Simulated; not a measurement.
Two isomers of C3H7BO: A = `B/C=C(\C)O`, B = `BC1(O)CC1`.

Isolated molecules relaxed with PBE0-D4/def2-TZVP; ΔE leaves out vibrations. CCSD(T)/CBS is the MP2 limit (def2-TZVPP, def2-QZVPP) plus CCSD(T) − MP2 in def2-TZVPP, frozen cores. Functionals use def2-TZVPP. B3LYP here is the variant with VWN-RPA as its local correlation; programs differ in this. Each species was taken in one conformer, which may not be the lowest.

Task: Which isomer does CCSD(T)/CBS put lower? Give the gap. (Estimate.)

Result: Computed: A, by 79.5 kJ/mol.

Task: Give E(B) − E(A) in kJ/mol with CCSD(T)/def2-TZVPP, r2SCAN-D4, PBE0-D4, HF/def2-TZVPP, B2PLYP, B3LYP, MP2/def2-TZVPP. (Best estimate.)

Result: the program gave: CCSD(T)/def2-TZVPP 79.0, r2SCAN-D4 79.9, PBE0-D4 71.2, HF/def2-TZVPP 120.3, B2PLYP 91.8, B3LYP 100.5, MP2/def2-TZVPP 68.5. None reverses the order clearly.

Largest T1 diagnostic: 0.013.

In def2-TZVPP, CCSD(T) changes the Hartree–Fock value by −41.3 kJ/mol (the triples alone add −3.6 kJ/mol) and MP2 changes it by −51.8 kJ/mol. From PBE to PBE0 (25 % exact exchange), in def2-TZVPP and without D4, E(B) − E(A) moves by −3.4 kJ/mol.

Wall-clock times of runs on species here (12 atoms): PBE0-D4/def2-TZVPP single point (2 runs), 0.85 to 2.5 s each; CCSD(T)/def2-TZVPP single point (2 runs), 35 s to 2.2 min each. They ran on 4 threads of AMD EPYC 9R45 or Arm Neoverse V1. The hosts were shared, so the times are rough. The program was a development build.
